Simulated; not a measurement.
Reactions of BH$_{5}$OSSi (`BO[SiH2]S`).

Computed with an electronic-structure code on PBE0-D4/def2-TZVP structures; ΔE is electronic, products minus reactants. CCSD(T)/CBS adds triple-zeta CCSD(T) − MP2 to the extrapolated MP2 energy (def2 sets, frozen cores). This one scheme is used for every species. For Ge, Se outer-core shells are correlated without core-valence functions, which leaves a few kJ/mol of doubt a bond. Scalar relativity is left out up to krypton. One conformer a species, not always the lowest.

Q: Order these by ΔE at CCSD(T)/CBS, lowest first. (Estimate.)
A. `BO[SiH2]S` + `BS` → `BSB` + `O[SiH2]S`
B. `BO[SiH2]S` + `[OH][GeH3]` → `B[O][GeH3]` + `O[SiH2]S`
C. `BO[SiH2]S` + `CS[SiH](N)F` → `BO[SiH2]SC` + `N[SiH](F)S`
D. `BO[SiH2]S` + `CC1(C)C=N1` → `BC1(C)C=N1` + `CO[SiH2]S`
E. `BO[SiH2]S` + `OC(F)Cl` → `BOC(F)Cl` + `O[SiH2]S`
F. `BO[SiH2]S` + `C[Se][SiH2]O` → `B[Se]C` + `O[SiH2]O[SiH2]S`

A: F (-0.35 eV), B (-0.13 eV), C (-0.01 eV), E (+0.09 eV), A (+0.68 eV), D (+2.00 eV).

Largest T1 diagnostic: 0.015, for `BS`.

Wall times of runs on species here: PBE0-D4/def2-TZVP vibrational analysis (13 runs), 8 s to 5.7 min each. They ran on 2 to 4 threads of various AMD EPYC, Arm Neoverse and Intel Xeon processors (where recorded), plus one NVIDIA H100 GPU for one of the runs. Some shared hosts and GPUs; development build.
